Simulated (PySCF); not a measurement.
Choosing a molecule for a target property.

All species are isolated and taken at one optimised geometry, non-relativistic unless stated. Electronic properties by PySCF.

Dipoles, sizes and rotational constants follow the conformer. The torsions of the flexible species, by atom-mapped SMILES:
- `[CH3:1][CH2:2]/[CH:3]=[CH:4]\[CH2:5][Cl:6]`: C1–C2–C3–C4 144°, C3–C4–C5–Cl6 80°
- `[F:1][C:2]([F:3])=[C:4]([F:5])[C:6]([F:7])([F:8])[F:9]`: C2–C4–C6–F7 -119°
- `[CH3:1][CH2:2][C@H:3]([O:4][CH3:5])[CH:6]([F:7])[F:8]`: C1–C2–C3–O4 -65°, C2–C3–O4–C5 162°, C2–C3–C6–F7 -46°
- `[H]/[P:7]=[C:5](\[C:2]([CH3:1])([CH3:3])[CH3:4])[F:6]`: C1–C2–C5–F6 59°
- `[CH3:1][c:2]1[cH:3][p:4][c:5]([CH:6]=[O:7])[s:8]1`: P4–C5–C6–O7 180°
- `[CH3:1][O:2][CH2:3][CH2:4][CH2:5][CH:6]=[O:7]`: C1–O2–C3–C4 178°, O2–C3–C4–C5 -61°, C3–C4–C5–C6 -73°, C4–C5–C6–O7 -3°

The conformers of `C=C[C@@H]1[C@H]2CO[C@@H]1C2` aren't listed.

Question: Wanted: lowest singlet excitation between 6.6 eV and 6.9 eV (TDDFT CAM-B3LYP/def2-SVPD) and HOMO–LUMO gap above 7.4 eV (CAM-B3LYP/def2-SVPD), at GFN2-xTB geometries. Which candidate meets both?
A. `CC/C=C\CCl`
B. `[SiH3]C1=C([SiH3])C(=S)C1`
C. `Cc1cpc(C=O)s1`
D. `[H]/P=C(/F)C(C)(C)C`
E. `CC[C@H](OC)C(F)F`
F. `FC(F)=C(F)C(F)(F)F`
G. `C=C[C@@H]1[C@H]2CO[C@@H]1C2`

Answer: G. Computed values:
| species | lowest singlet excitation | HOMO–LUMO gap |
| --- | --- | --- |
| [SiH3]C1=C([SiH3])C(=S)C1 | 2.34 eV | 6.15 eV |
| Cc1cpc(C=O)s1 | 3.64 eV | 6.80 eV |
| [H]/P=C(/F)C(C)(C)C | 5.21 eV | 8.06 eV |
| CC/C=C\CCl | 6.36 eV | 9.29 eV |
| C=C[C@@H]1[C@H]2CO[C@@H]1C2 | 6.75 eV | 9.39 eV |
| FC(F)=C(F)C(F)(F)F | 6.97 eV | 10.37 eV |
| CC[C@H](OC)C(F)F | 7.71 eV | 10.72 eV |

Question: Wanted: dipole moment between 2.3 D and 4 D (CAM-B3LYP/def2-SVPD) and smallest rotational constant above 1.1 GHz (GFN2-xTB), at GFN2-xTB geometries. Which candidate meets both?
A. `[SiH3]C1=C([SiH3])C(=S)C1`
B. `C(CCOC)C=O`
C. `FC(F)(C(=C(F)F)F)F`
D. `CC[C@H](OC)C(F)F`
E. `[H]/P=C(/F)C(C)(C)C`
F. `CC/C=C\CCl`
G. `CC1=CP=C(C=O)S1`

Answer: E. Computed values:
| species | dipole moment | smallest rotational constant |
| --- | --- | --- |
| FC(F)(C(=C(F)F)F)F | 1.03 D | 0.979 GHz |
| CC[C@H](OC)C(F)F | 1.42 D | 1.043 GHz |
| C(CCOC)C=O | 1.70 D | 1.308 GHz |
| CC/C=C\CCl | 2.06 D | 1.162 GHz |
| [H]/P=C(/F)C(C)(C)C | 2.44 D | 1.382 GHz |
| [SiH3]C1=C([SiH3])C(=S)C1 | 3.30 D | 0.664 GHz |
| CC1=CP=C(C=O)S1 | 4.59 D | 0.831 GHz |

Question: Wanted: lowest triplet excitation (Tamm–Dancoff) between 2.2 eV and 2.6 eV (TDA CAM-B3LYP/def2-SVPD) and static isotropic polarisability above 80 au (CAM-B3LYP/def2-SVPD), at GFN2-xTB geometries. Which candidate meets both?
A. `CC(C)(C)/C(F)=P\[H]`
B. `Cc1cpc(C=O)s1`
C. `[SiH3]C1=C([SiH3])C(=S)C1`
D. `C=C[C@@H]1[C@H]2CO[C@@H]1C2`
E. `COCCCC=O`
F. `CC/C=C\CCl`

Answer: B. Computed values:
```csv
species,lowest triplet excitation (Tamm–Dancoff),static isotropic polarisability
[SiH3]C1=C([SiH3])C(=S)C1,1.94 eV,126.3 au
Cc1cpc(C=O)s1,2.50 eV,105.8 au
CC(C)(C)/C(F)=P\[H],2.74 eV,87.7 au
COCCCC=O,3.80 eV,68.5 au
CC/C=C\CCl,4.10 eV,76.6 au
C=C[C@@H]1[C@H]2CO[C@@H]1C2,4.33 eV,81.4 au
```

Question: Wanted: electronic spatial extent ⟨r²⟩ about the centre of nuclear charge above 1400 bohr² (CAM-B3LYP/def2-SVPD) and HOMO energy above -9.7 eV (CAM-B3LYP/def2-SVPD), at GFN2-xTB geometries. Which candidate meets both?
A. `[SiH3]C1=C([SiH3])C(=S)C1`
B. `FC(F)=C(F)C(F)(F)F`
C. `CC[C@H](OC)C(F)F`
D. `C(=C/CC)/CCl`

Answer: A. Computed values:
```
                  species  electronic spatial extent ⟨r²⟩ about the centre of nuclear charge  HOMO energy
             C(=C/CC)/CCl                                                         1027 bohr²     -8.74 eV
       FC(F)=C(F)C(F)(F)F                                                         1059 bohr²    -10.04 eV
         CC[C@H](OC)C(F)F                                                         1120 bohr²     -9.33 eV
[SiH3]C1=C([SiH3])C(=S)C1                                                         1666 bohr²     -7.76 eV
```

Timing: 8 timed runs behind this (TDDFT CAM-B3LYP/def2-SVPD; inputs of 9 to 18 atoms) took 40 s to 1.9 min of wall time each (median 77 s), on one thread of Arm Neoverse V1 (where recorded). Some hosts were shared, so the times are rough.
